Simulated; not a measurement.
`[SiH3]B[SiH3]` + `B[SiH](C)S` → `B[SiH](C)B[SiH3]` + `[SiH3]S`  (redistribution)

Gas-phase electronic energies from the program, PBE0-D4/def2-TZVP geometries. CCSD(T)/CBS adds triple-zeta CCSD(T) − MP2 to the extrapolated MP2 energy (def2 sets, frozen cores). One conformer a species, not always the lowest.

| species | CCSD(T)/CBS(def2) energy (Eh) |
| --- | --- |
| `[SiH3]B[SiH3]` | -607.10156 |
| `B[SiH](C)S` | -753.91453 |
| `B[SiH](C)B[SiH3]` | -671.74305 |
| `[SiH3]S` | -689.27336 |

(1) Work out ΔE.

Largest T1 diagnostic among the species: 0.015.

## Answers

(1) ΔE = (-671.74305) + (-689.27336) − (-607.10156) − (-753.91453) = -0.00032 Eh = -0.2 kcal/mol.

In def2-TZVPP, CCSD(T) changes the Hartree–Fock value by −2.6 kcal/mol (the triples alone add −0.6 kcal/mol) and MP2 changes it by −2.5 kcal/mol. From PBE to PBE0 (25 % exact exchange), in def2-TZVPP and without D4, ΔE moves by +1.0 kcal/mol.

Wall times of runs on species here: CCSD(T)/def2-TZVPP single point (4 runs), 8 s to 13 min each. They ran on 2 to 4 threads of various Arm Neoverse and Intel Xeon processors (where recorded). Some shared hosts; development build.
